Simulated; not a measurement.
The numbers below are computed, except where a source is named.
Question: Species: Fm3+. Configuration: [Rn] 5f11. Level of theory: Dirac Kohn-Sham, LDA (Slater exchange, Perdew-Wang correlation), spin-unpolarised, spherical densities, point nucleus; open shells fill j = l - 1/2 first (a radial shooting solver on a logarithmic mesh with Libxc functionals). Some entries of the table are withheld. Estimate them.

| orbital | occ. | eigenvalue (hartree) | <r^2> (bohr^2) |
|---|---|---|---|
| 1s1/2 | 2 | -5236.579 | (1) |
| 2s1/2 | 2 | -1011.262 | 0.002967 |
| 2p1/2 | 2 | -977.3287 | 0.002004 |
| 2p3/2 | 4 | -762.3374 | 0.003161 |
| 3s1/2 | 2 | -262.6005 | 0.01930 |
| 3p1/2 | 2 | -247.2577 | 0.01719 |
| 3p3/2 | 4 | -196.6393 | 0.02322 |
| 3d3/2 | 4 | -173.3165 | 0.01723 |
| 3d5/2 | 6 | -163.6039 | 0.01881 |
| 4s1/2 | 2 | -70.77344 | 0.08804 |
| 4p1/2 | 2 | -63.71780 | 0.08693 |
| 4p3/2 | 4 | -49.96622 | 0.1128 |
| 4d3/2 | 4 | -39.05350 | 0.1097 |
| 4d5/2 | 6 | -36.61710 | 0.1175 |
| 4f5/2 | 6 | -22.22199 | 0.1062 |
| 4f7/2 | 8 | -21.54510 | 0.1098 |
| 5s1/2 | 2 | -17.11772 | 0.3589 |
| 5p1/2 | 2 | (2) | (3) |
| 5p3/2 | 4 | (4) | (5) |
| 5d3/2 | 4 | -6.43153 | 0.6004 |
| 5d5/2 | 6 | -5.90169 | 0.6474 |
| 6s1/2 | 2 | -3.28216 | 1.717 |
| 6p1/2 | 2 | -2.40599 | 2.113 |
| 6p3/2 | 4 | -1.82609 | 2.952 |
| 5f5/2 | 6 | -1.31547 | (6) |
| 5f7/2 | 5 | -1.23886 | (7) |
| 7s1/2 | 0 | (8) | 9.290 |
| 6d3/2 | 0 | -0.89839 | 5.689 |
| 6d5/2 | 0 | -0.85569 | 6.189 |
| 7p1/2 | 0 | -0.70072 | 12.35 |
| 7p3/2 | 0 | -0.60166 | 16.03 |
| 6f5/2 | 0 | -0.32736 | (9) |
| 6f7/2 | 0 | -0.32492 | (10) |

Answer: 
(1) 1s1/2 <r^2> (bohr^2): 0.0002042
(2) 5p1/2 eigenvalue (hartree): -14.21154
(3) 5p1/2 <r^2> (bohr^2): 0.3827
(4) 5p3/2 eigenvalue (hartree): -10.62494
(5) 5p3/2 <r^2> (bohr^2): 0.4974
(6) 5f5/2 <r^2> (bohr^2): 1.333
(7) 5f7/2 <r^2> (bohr^2): 1.421
(8) 7s1/2 eigenvalue (hartree): -0.90604
(9) 6f5/2 <r^2> (bohr^2): 26.49
(10) 6f7/2 <r^2> (bohr^2): 27.09

The calculation behind this took 0.33 s of wall time on one thread (processor not recorded).
